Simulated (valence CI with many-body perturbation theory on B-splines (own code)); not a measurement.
Results of a calculation; reference values are marked as such.
Lr⁷¹⁺: what the settings do

Method: configuration interaction combined with many-body perturbation theory (CI+MBPT): four valence electrons over a frozen Dirac-Fock core [Ar] 3d10, a basis of 6 s, 6 p, 5 d, 3 f, 1 g functions for each j, with the one-electron correlation potential Σ1 (screened to all orders), the two-electron term Σ2, the three-electron term Σ3, Breit, model QED; selected single and double excitations, second order for the rest, scaled by the run's own slope (own B-spline code, finite nucleus).

The last digits are not significant, and no measured levels were compared; by estimate large intervals hold to a few tenths of a per cent, small ones and those within an open d or f shell to about a per cent.

The reference run has the lowest level (4s^2 4p1/2^2) J=0 and an ionisation energy of 5925.73 eV. Its largest variational space holds 9999 state functions.

Levels are named by their leading jj configuration (3d3/2^4 stands for four electrons in 3d with j = 3/2), which in mixed levels can hold well under half, so a name can repeat and another be missing.

Changed runs:
A. Breit term on → off; core polarisation of operators on → off
B. size limit of the variational space 10000 → 3000; second order for the rest on → off
C. Breit term on → off; QED terms on → off
D. correlating orbitals by l 3 3 3 2 1 → 0 0 0 0 0 (bad on purpose)

Excitation energies of the reference run in cm⁻¹, and shifts in cm⁻¹:

```tsv
Level	Reference	A	B	C	D
(4s^2 4p1/2 4p3/2) J=1	4661270	+51308	+56	+50330	-794
(4s^2 4p1/2 4p3/2) J=2	4713510	+52613	+261	+51660	-381
(4s 4p1/2^2 4p3/2) J=2	6132080	+17712	+227	+53817	-970
(4s 4p1/2^2 4p3/2) J=1	6312530	+18359	+125	+53311	-376
(4s^2 4p1/2 4d3/2) J=2	6754150	+56007	+309	+66001	-331
(4s^2 4p1/2 4d3/2) J=1	7008120	+53154	+140	+64419	+959
(4s^2 4p1/2 4d5/2) J=2	7791660	+69017	+344	+77169	-97
(4s^2 4p1/2 4d5/2) J=3	7808210	+71384	+170	+79327	+411
(4s 4p1/2^2 4d3/2) J=1	8241340	+18884	+46	+66088	-470
(4s 4p1/2^2 4d3/2) J=2	8295450	+20313	+330	+67447	-61
(4s 4p1/2^2 4d5/2) J=3	9244560	+36357	+253	+81166	-405
(4s 4p1/2^2 4d5/2) J=2	9349100	+34698	+387	+79704	+540
Ionisation energy (eV)	5925.73	+11.83	-7e-05	+12.77	-0.41
```

Time and hardware: 5 timed runs behind this took 12 to 20 s of wall time each (median 18 s), on one thread of Intel Xeon 6975P-C (Granite Rapids). The hosts were shared with other jobs.
